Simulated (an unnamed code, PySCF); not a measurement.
This PySCF input computes a BLYP/def2-TZVPD energy:

```python
from pyscf import gto, scf, dft

mol = gto.M(
    atom='''
    C    -1.93431127    0.08716731    0.35535192
    C    -0.75443489    0.35236595   -0.56730188
    C     0.56497054   -0.08049930    0.01824541
    O     0.73112130   -0.58792262    1.09619992
    O     1.59147201    0.17115359   -0.83087295
    H    -1.81802030    0.61626239    1.30089247
    H    -2.02155811   -0.97488479    0.58326737
    H    -2.86220530    0.41703101   -0.11285936
    H    -0.86969000   -0.16159067   -1.52561461
    H    -0.66814695    1.41396254   -0.81502257
    H     2.40152788   -0.13083210   -0.39105182
    ''',
    basis='def2-tzvpd',
    charge=0,
    spin=0,
    verbose=4,
)

mf = dft.RKS(mol, xc='blyp').density_fit(auxbasis='def2-universal-jkfit')
mf.grids.level = 3
mf.conv_tol = 1e-9
mf.max_cycle = 100
mf.max_memory = 1500
mf.kernel()
if not mf.converged:
    mf = mf.newton()
    mf.kernel(mf.make_rdm1())
mf.analyze()
```

**Question.** Write an input for the same energy in the unnamed code and say what it gives.

**Answer.** 
Unnamed-code input:
```yaml
crystal:
  periodic: [false, false, false]
  atoms:
    - {symbol: C, position_ang: [-1.93431127, 0.08716731, 0.35535192]}
    - {symbol: C, position_ang: [-0.75443489, 0.35236595, -0.56730188]}
    - {symbol: C, position_ang: [0.56497054, -0.08049930, 0.01824541]}
    - {symbol: O, position_ang: [0.73112130, -0.58792262, 1.09619992]}
    - {symbol: O, position_ang: [1.59147201, 0.17115359, -0.83087295]}
    - {symbol: H, position_ang: [-1.81802030, 0.61626239, 1.30089247]}
    - {symbol: H, position_ang: [-2.02155811, -0.97488479, 0.58326737]}
    - {symbol: H, position_ang: [-2.86220530, 0.41703101, -0.11285936]}
    - {symbol: H, position_ang: [-0.86969000, -0.16159067, -1.52561461]}
    - {symbol: H, position_ang: [-0.66814695, 1.41396254, -0.81502257]}
    - {symbol: H, position_ang: [2.40152788, -0.13083210, -0.39105182]}
basis:
  gaussian:
    orbitals: def2-TZVPD
hamiltonian:
  xc: {name: BLYP}
output: {forces: true}
```
It gives -268.43327 Eh, and PySCF -268.43340 Eh, a difference of 0.13 mEh, from the treatment of integrals and grids.
